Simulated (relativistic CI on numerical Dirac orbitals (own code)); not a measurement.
Calculated at this level of theory: Dirac-Coulomb-Breit CI, KLI orbitals optimised for each configuration, model QED (radiative potential, 1s self-energy scaled to tabulated hydrogen-like ionisation energies), valence Slater integrals scaled by 0.85, P86 correlation estimate, and configurations built on the next ion tied to the tabulated ionisation energy (semi-empirical) (own radial code, finite nucleus).

CI space (outside the closed core [Rn] 5f14): 7s2, 7s.7d, 7s.8s, 7s.8p, 7s.7p, 7s.8d, 7s.9s, 7s.7f, 7s.8f, 7p2, 6d2, 7s.6d, 7s.6f, 6d.7p, 7s.9p, 7s.5g, 7s.9d, 7d2, 6d.7d. Levels of other configurations are missing.

Configurations that consist of the next ion and one excited electron were tied to the tabulated ionisation energy; Rydberg ones are usually within 1,000 to 3,000 cm⁻¹ and the lowest ones within about 6,000 (9,000 in d shells), while levels on excited terms of the next ion carry the error of that term, and the other configurations can be misplaced by 10,000 cm⁻¹ or more. Rates follow the energies as ν³ (E1, M1) or ν⁵ (E2), so rates, branching and lifetimes can be off by large factors. The fine structure of a lone outer electron comes out too small, for d and f at times inverted, and misplaced configurations move strength between like terms.

Outline of the computed level scheme of No I. Lowest level of each configuration: 7s2 1S_0 at 0.0000 eV; 7s.7p 3P°_0 at 2.2446 eV; 7s.6d 3D_1 at 3.6160 eV; 7s.8s 3S_1 at 4.2909 eV; 7s.8p 3P°_0 at 4.9802 eV; 7s.7d 3D_1 at 5.2931 eV; 7s.9s 3S_1 at 5.4643 eV; 7s.6f 1F°_3 at 5.6311 eV; 7s.9p 3P°_0 at 5.7312 eV.

Some strong electric-dipole decays among the lowest 30 levels: 7s.7p 1P°_1 → 7s2 1S_0 (4.1e+08 s⁻¹); 7s.9s 1S_0 → 7s.7p 3P°_1 (1.5e+08 s⁻¹); 7s.8p 1P°_1 → 7s2 1S_0 (1.3e+08 s⁻¹); 7s.9s 1S_0 → 7s.7p 3P°_1 (9.6e+07 s⁻¹); 7s.9p 3P°_2 → 7s.6d 3D_3 (6.6e+07 s⁻¹); 7s.9p 1P°_1 → 7s.6d 1D_2 (5.0e+07 s⁻¹); 7s.9p 3P°_0 → 7s.6d 3D_1 (4.7e+07 s⁻¹); 7s.8s 3S_1 → 7s.7p 3P°_1 (3.9e+07 s⁻¹).

Rates of lines that live on the mixing of spin multiplicities can be off by large factors.

LS names give the leading component of a level, which can be under half, so a name can repeat, a term be missing and a line seem to break the LS rules.

Cost: the run behind this took 7.9 s on one thread (processor not recorded).
